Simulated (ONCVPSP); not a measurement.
## Pseudopotential generation for francium (Fr): ONCV, PBE, scalar-relativistic.

* Element: Fr
* Generator: ONCVPSP 4.0.1
* Type: optimised norm-conserving Vanderbilt (ONCV)
* Functional: PBE
* Relativity: scalar-relativistic
* Frozen core: [Xe] 4f14 5d10
* Valence charge: 9
* Reference configuration: 6s2 6p6 7s0.5 (charge +0.5)
* Partial waves: 6s+7s: rc 2.70 bohr, ncon 4, nbas 8, qcut 4.7 1/bohr, 4 projectors, debl 0.6 Ha; 6p: rc 3.40 bohr, ncon 4, nbas 7, qcut 4.2 1/bohr, 2 projectors, debl 2.9 Ha; d scattering state at 0.18 Ha: rc 2.90 bohr, ncon 3, nbas 7, qcut 3.7 1/bohr, 2 projectors, debl 3.3 Ha
* Local potential: polynomial inside 2.65 bohr (lpopt 2, dvloc0 0 Ha)
* Core correction: Teter function, fcfact 4.75, rcfact 1.3

In the d channel the program set the typed energies aside and used 0.050, 3.350 Ha.

* Cutoffs needed: 7.2 Ha and 8.6 Ha (the cutoffs (Ha) at which the residual kinetic energy of the hardest occupied pseudo-wave falls to 1 and 0.1 mHa per electron)
* Ghost test: no bound ghost flagged; GHOST(+) flagged for s at 289.5 eV
* Largest excitation error: +7.2 meV (all-electron minus pseudo) for 6s2 6p6 7s0 7p1, out of 4 test configurations
* rms error of d²Exc/dni dnj: 4.56 mHa without and 0.38 mHa with the model core

Time and hardware: the ONCVPSP run behind this took 9.6 s of wall time on one thread (processor not recorded).
